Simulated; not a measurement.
Reactions of `CC(O)CF`.

Computed with an electronic-structure code on PBE0-D4/def2-TZVP structures; ΔE is electronic, products minus reactants. CBS: MP2 limit from def2 TZ/QZ plus the TZ coupled-cluster correction, frozen cores. This one scheme is used for every species, atoms too. Functionals use def2-TZVPP. Open shells (•) are unrestricted, without spin–orbit coupling. Spin–orbit coupling would lower the free atoms: a little for C, F, O. Each species was taken in one conformer, which may not be the lowest.

| reaction | CCSD(T)/CBS(def2) (kJ/mol) |
| --- | --- |
| `CC(O)CF` + `C=N` → `C=NCF` + `CCO` | 16 |
| `CC(O)CF` + H₂O → `OC(O)CF` + CH₄ | 17 |
| `CC(O)CF` + CH₃OH → `COCF` + `CCO` | 25 |
| `CC(O)CF` + H₂O → `CC(O)CO` + H–F | 1 |
| `CC(O)CF` + HCl → `CC(Cl)CF` + H₂O | -20 |
| `CC(O)CF` + H–F → `OC(F)CF` + CH₄ | ? |
| `CC(O)CF` + `N[SiH3]` → `CC(O)N[SiH3]` + `CF` | 27 |
| `CC(O)CF` + H₂ → `CCCF` + H₂O | ? |
| `CC(O)CF` → `C[CH]CF`• + `[OH]`• | ? |
| `CC(O)CF` → 3 C• + F• + 7 H• + O• | 4676 |

Fill in the missing values. (An estimate is asked.)

The program gave: `CC(O)CF` + H–F → `OC(F)CF` + CH₄: +16.4 kJ/mol; `CC(O)CF` + H₂ → `CCCF` + H₂O: -90.1 kJ/mol; `CC(O)CF` → `C[CH]CF`• + `[OH]`•: +431.3 kJ/mol.

Largest T1 diagnostic: 0.012, for `C=NCF`.

Wall-clock times of runs on species here (2 to 14 atoms): PBE0-D4/def2-TZVPP single point (21 runs), 0.05 to 4.6 s each; CCSD(T)/def2-TZVPP single point (21 runs), 0.1 s to 4.7 min each. They ran on 2 to 4 threads of various AMD EPYC, Arm Neoverse and Intel Xeon processors (where recorded). Some hosts were shared, and the program was a development build.
